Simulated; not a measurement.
Correlation energies from several functionals, in hartree. Species: Am2+ [Rn] 5f7; Pd [Kr] 4d10; Co4+ [Ar] 3d5; Te34+ [Ar]; K4+ [Ne] 3s2 3p3. Method: non-relativistic Kohn-Sham, exchange-only LDA, spin-polarised, spherical densities, point nucleus; computed with a radial shooting solver on a logarithmic mesh with Libxc functionals. Every spin shell is full or empty, so the densities are truly spherical. Functionals are evaluated on that one density, not self-consistently.

| functional | Am2+ | Pd | Co4+ | Te34+ | K4+ |
|---|---|---|---|---|---|
| PW92 | -9.9545 | -4.3376 | -2.0635 | -2.1405 | -1.2608 |
| PZ | -9.9583 | -4.3355 | -2.0511 | -2.1453 | -1.2539 |
| Wigner | -4.9727 | -2.4549 | -1.1430 | -0.99684 | -0.71597 |
| PBEsol | -6.6230 | -2.7306 | -1.1992 | -1.0323 | -0.67401 |
| PW91 | -6.3597 | -2.6025 | -1.1415 | -1.0253 | -0.63703 |
| OP (B88) | -5.0364 | -2.2444 | -1.0369 | -0.93710 | -0.60513 |
| r2SCAN | -6.0041 | -2.4311 | -1.0406 | -0.88870 | -0.57969 |
| Tao-Mo | -5.8227 | -2.3244 | -0.98475 | -0.82920 | -0.52637 |

Time and hardware: 5 timed runs behind this took 0.16 to 0.45 s of wall time each (median 0.2 s), on one thread (processor not recorded).
